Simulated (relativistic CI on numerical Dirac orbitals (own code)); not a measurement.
**U4+: M4,5 absorption edge**

Computed with this model: Dirac-Coulomb-Breit CI, orbitals from a KLI potential per configuration, QED by a radiative potential, valence Slater integrals scaled by 0.8, multiplet model of core-to-valence dipole absorption; configurations [Rn] 5f2 → [Ar] 3d9 4s2 4p6 4d10 4f14 5s2 5p6 5d10 5f3 6s2 6p6; 10 K; Lorentzian 4.5 eV and Gaussian 0.5 eV FWHM. Energies are those of the free ion, without screening or charge transfer. The branching ratio is the share of the lower-energy edge in the whole absorption, uncertain by about 0.02 where the edges overlap. S is read from ⟨S²⟩ = S(S + 1).

Computed curve for free ion, scaled to 100 at the maximum (points under 2 are left out and the grid is thinned):

(Energy (eV), Intensity): (3539.5, 2.0), (3541.0, 2.4), (3542.5, 3.0), (3543.5, 3.5), (3545.0, 4.5), (3546.5, 5.9), (3548.0, 8.3), (3549.5, 12.2), (3551.0, 19.6), (3552.0, 28.1), (3553.5, 49.8), (3555.0, 83.4), (3556.5, 99.5), (3558.0, 66.8), (3559.0, 44.0), (3560.5, 24.1), (3562.0, 14.6), (3563.5, 9.6), (3565.0, 6.8), (3566.5, 5.0), (3567.5, 4.2), (3569.0, 3.3), (3570.5, 2.7), (3572.0, 2.2), (3720.0, 2.3), (3721.5, 3.2), (3722.5, 4.0), (3724.0, 6.1), (3725.5, 10.1), (3727.0, 18.3), (3728.5, 32.1), (3729.5, 39.0), (3731.0, 36.7), (3732.5, 25.1), (3734.0, 14.6), (3735.5, 8.6), (3737.0, 5.5), (3738.0, 4.2), (3739.5, 2.9), (3741.0, 2.2)

The ground state has S = 0.93, and the centroid lies at 3609.25 eV.
